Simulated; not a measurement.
Values are calculated unless marked as measured or tabulated.
Species: Rn+. Configuration: [Hg] 6p5 (the NIST ground configuration).

Code: a radial shooting solver on a logarithmic mesh with Libxc functionals. Model: Dirac Kohn-Sham, AM05, spin-unpolarised, spherical densities, finite nucleus; open shells fill j = l - 1/2 first; Fermi nuclear charge, rms radius 5.6915 fm.

Energy parts (eV):
part                       energy
total                  -642184.06
kinetic                 760519.96
electron-nucleus      -1635458.26
Hartree                 243968.36
exchange-correlation    -11214.11

Orbitals (lengths in bohr, moments of r in powers of bohr; r(max) is where P^2 peaks):
orbital  occ.  eigenvalue (eV)      <r^2>    r(max)   <1/r>  small-component weight
1s1/2       2        -98294.16  0.0003158  0.009133   109.1                1.09e-01
2s1/2       2        -17892.36   0.004703   0.05369   27.22                2.53e-02
2p1/2       2        -17227.96   0.003280   0.03890   27.19                2.55e-02
2p3/2       4        -14480.83   0.004454   0.04709   21.08                2.21e-02
3s1/2       2        -4393.880    0.03043    0.1512   9.960                8.59e-03
3p1/2       2        -4089.786    0.02750    0.1404   9.877                8.55e-03
3p3/2       4        -3468.562    0.03374    0.1568   8.269                7.56e-03
3d3/2       4        -2970.169    0.02554    0.1212   8.174                7.45e-03
3d5/2       6        -2839.980    0.02722    0.1257   7.828                7.19e-03
4s1/2       2        -1053.293     0.1438    0.3382   4.252                3.03e-03
4p1/2       2        -918.9042     0.1447    0.3348   4.146                2.93e-03
4p3/2       4        -762.5274     0.1745    0.3676   3.588                2.55e-03
4d3/2       4        -543.8273     0.1778    0.3570   3.400                2.34e-03
4d5/2       6        -514.6778     0.1877    0.3668   3.279                2.25e-03
4f5/2       6        -228.8902     0.1937    0.3183   2.975                1.90e-03
4f7/2       8        -221.8444     0.1992    0.3227   2.929                1.86e-03
5s1/2       2        -209.6465     0.6628    0.7206   1.824                8.87e-04
5p1/2       2        -160.7719     0.7399    0.7485   1.708                7.98e-04
5p3/2       4        -127.8941     0.9023    0.8228   1.503                6.72e-04
5d3/2       4         -57.6943      1.279    0.9208   1.250                4.84e-04
5d5/2       6         -53.2476      1.366    0.9480   1.205                4.56e-04
6s1/2       2         -30.4503      3.802     1.642  0.7092                1.74e-04
6p1/2       2         -18.7230      5.224     1.859  0.6008                1.25e-04
6p3/2       3         -14.7349      6.716     2.096  0.5223                9.68e-05

The highest occupied level is 6p3/2 at -14.735 eV. The density falls to 0.001 e/bohr^3 at r = 4.25 bohr. Summed over all electrons, <r^2> = 64.34 bohr^2, which gives a Langevin (diamagnetic) susceptibility term of -51 x 10^-6 cm^3/mol.

The calculation behind this took 0.22 s of wall time on one thread (processor not recorded).
